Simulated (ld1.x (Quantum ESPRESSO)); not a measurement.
# Pseudopotential generation for curium (Cm): PAW, PBEsol, fully relativistic.

| Property | Result |
| --- | --- |
| Element | curium |
| Generator | ld1.x (Quantum ESPRESSO) 7.5 |
| Type | PAW |
| Functional | PBEsol |
| Relativity | fully relativistic |
| Frozen core | [Xe] 4f14 5d10 5f7 |
| Valence charge | 11 |
| Reference configuration | 6s2 6p6 6d1 7s1.75 7p0 (charge +0.25) |
| Partial waves | 6s (bound): rcut 1.70, rcutus 2.05 bohr; 7s (bound): rcut 1.70, rcutus 2.05 bohr; 6p (bound): rcut 2.20, rcutus 2.45 bohr; 7p (bound, empty): rcut 2.20, rcutus 2.45 bohr; 6d (bound): rcut 2.25, rcutus 3.00 bohr; 6d channel at 0.25 Ry: rcut 2.25, rcutus 3.00 bohr |
| Local potential | all-electron potential smoothed inside 1.75 bohr (lloc = -1) |
| Core correction | Bessel-smoothed model core inside 1.60 bohr |
| Augmentation charge | GAUSS, radius 1.45 bohr |

Open shells are filled in proportion to 2j + 1 (rel_dist='average').

(1) Is a potential produced?

Answers

(1) No. ld1.x (Quantum ESPRESSO) 7.5 stopped with "new_paw_hamiltonian: negative rho": the spherical valence density built from the smooth waves and the augmentation charge turned negative at some radius.

Run time: the run behind this lasted 0.79 s of wall time on one thread (processor not recorded).
